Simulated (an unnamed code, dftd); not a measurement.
System: BHF, charge 0, doublet. BHF (SMILES F[BH], doublet).
B3LYP-D3(BJ)/def2-TZVP minimum from the unnamed code:
```
B
F 1 1.3046
H 1 1.2028 2 121.00
```
Charge 0, spin multiplicity 2.

Quantity: enthalpy of formation at 298 K (by atomisation, with harmonic B3LYP-D3(BJ) thermal terms and the atoms' measured values of the G2/97 table; no spin-orbit terms), in kJ/mol. Radicals and triplets start from unrestricted determinants; spin-orbit coupling is neglected. Cores are frozen in correlated methods. Rows without X2C or -DK are non-relativistic. CBS(X,Y): correlation extrapolated as X^-3, Hartree-Fock from the larger set (Q,5: extrapolated as (X+1)exp(-9√X)). A bracket is a step between two methods taken in the basis named. The functionals are non-relativistic, so their misses hold any scalar relativity. Double hybrids freeze cores in their MP2 part. 'core' is core correlation in cc-pwCVTZ, 'X2C' scalar relativity in cc-pVTZ-DK, both at CCSD(T). For partners of very few electrons the exact lower level stands in for a higher one.

```csv
level,program,enthalpy of formation at 298 K (kJ/mol),difference against the last row
HF/cc-pVDZ,unnamed code,157.9,241.3
HF/cc-pVTZ,unnamed code,117.2,200.6
PBE-D4/def2-TZVPD,unnamed code + dftd4,-120.7,-37.3
B3LYP-D4/def2-TZVPD,unnamed code + dftd4,-96.6,-13.2
B3LYP/def2-TZVPD,unnamed code,-94.1,-10.7
r2SCANh/def2-TZVPD,unnamed code,-102.0,-18.6
CAM-B3LYP/def2-TZVPD,unnamed code,-104.1,-20.7
B2PLYP/def2-TZVPD,unnamed code,-88.7,-5.3
B2GP-PLYP-D4/def2-TZVPD,unnamed code + dftd4,-86.9,-3.5
"MP2/CBS(cc-pVTZ,cc-pVQZ)",unnamed code,-124.5,-41.1
"MP2/CBS(cc-pVQZ,cc-pV5Z)",unnamed code,-124.6,-41.2
CCSDT(Q)/cc-pVTZ,unnamed code,-59.5,23.9
CCSDT(Q)/cc-pVQZ,unnamed code,-73.0,10.4
"CCSD(T)/CBS(cc-pVQZ,cc-pV5Z) + [CCSDTQ - CCSD(T)]/cc-pVDZ + core + X2C",unnamed code,-84.6,-1.2
"CCSD(T)/CBS(cc-pVQZ,cc-pV5Z) + [CCSDT(Q) - CCSD(T)]/cc-pVQZ + [CCSDTQ - CCSDT(Q)]/cc-pVDZ + core + X2C",unnamed code,-83.4,0.0
```
